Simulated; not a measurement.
Geometry optimisation, DFT PBE-D3(BJ), scalar-relativistic, plane waves, PAW.

Input file:

```yaml
crystal:
  lattice:
    - [5.727565, 0.0, 0.0]
    - [2.863782, 4.960217, 0.0]
    - [0.0, 0.0, 17.676537]
  atoms:
    - { symbol: Al, position: [0.16666668, 0.16666666, 0.05657217] }
    - { symbol: Al, position: [0.66666668, 0.16666666, 0.05657217] }
    - { symbol: Al, position: [0.16666674, 0.66666663, 0.05657217] }
    - { symbol: Al, position: [0.66666673, 0.66666663, 0.05657217] }
    - { symbol: Al, position: [-0.16666663, 0.33333332, 0.18885309] }
    - { symbol: Al, position: [0.33333337, 0.33333332, 0.18885309] }
    - { symbol: Al, position: [-0.16666657, 0.83333329, 0.18885309] }
    - { symbol: Al, position: [0.33333342, 0.83333329, 0.18885309] }
    - { symbol: Al, position: [0.0, 0.0, 0.32113401] }
    - { symbol: Al, position: [0.49999999, 0.0, 0.32113401] }
    - { symbol: Al, position: [5.0e-08, 0.49999997, 0.32113401] }
    - { symbol: Al, position: [0.50000005, 0.49999997, 0.32113401] }
    - { symbol: "N", position: [0.50000005, 0.49999997, 0.43258118] }
    - { symbol: "N", position: [0.16666679, 1.1666666, 0.38166623] }
basis:
  ecutwfc: 420.0
kpoints:
  mp_grid: { grid: [4, 4, 1] }
hamiltonian:
  xc: pbe
  dispersion: d3bj
  pseudopotentials: { kind: paw, paw: { folder: soft_1 } }
scf:
  occupations: { method: gaussian, width: 0.1 }
  lower_state_search: "off"
relax:
  f_tol: 0.03
  max_steps: 60
  adjacent_minimum: "off"
  constraints: [{ sites: [0, 1, 2, 3] }]
output:
  write_density: true
  write_potential: true
  elf: true
  volumetric_format: npy
```

Command:

```bash
$ dft run input.yaml --threads 1 --pin off --max-ram 3072MiB --backend cpu --events-out ev --progress --plain --runs-dir out
```

Where does it end, and by what steps?

The run converged. The force dipped under the threshold on the way, but the program's further checks kept it going. Limits of this set-up: coarse k mesh, thin slab, slab without dipole correction. After 7 steps the energy has fallen by 1.517 eV; N13 moved furthest, 0.77 Å.

```tsv
step	energy less start (eV)	largest force component (eV/Å)	accepted
0	0.0000	3.154	yes
1	-0.6960	2.188	yes
2	-1.1683	1.257	yes
3	-1.4184	0.349	yes
4	-1.5122	0.190	yes
5	-1.5143	0.124	yes
6	-1.5169	0.015	yes
7	-1.5169	0.015	yes
```

```xyz
14
Lattice="5.7276 0.0000 0.0000 2.8638 4.9602 0.0000 0.0000 0.0000 17.6765" Properties=species:S:1:pos:R:3
Al 1.432 0.827 1.000
Al 4.296 0.827 1.000
Al 2.864 3.307 1.000
Al 5.728 3.307 1.000
Al 0.048 1.626 3.234
Al 2.816 1.626 3.234
Al 1.432 4.134 3.426
Al 4.296 4.189 3.234
Al -0.036 -0.021 5.891
Al 2.899 -0.021 5.891
Al 1.432 2.521 5.891
Al 4.296 2.480 5.113
N 4.296 2.480 6.876
N 4.296 5.787 6.538
```

Whether the end is a true minimum wasn't checked by a vibrational analysis.

Time of the run: 47 s on 1 thread of Arm Neoverse V1, on a shared host, peak memory 0.53 GiB.
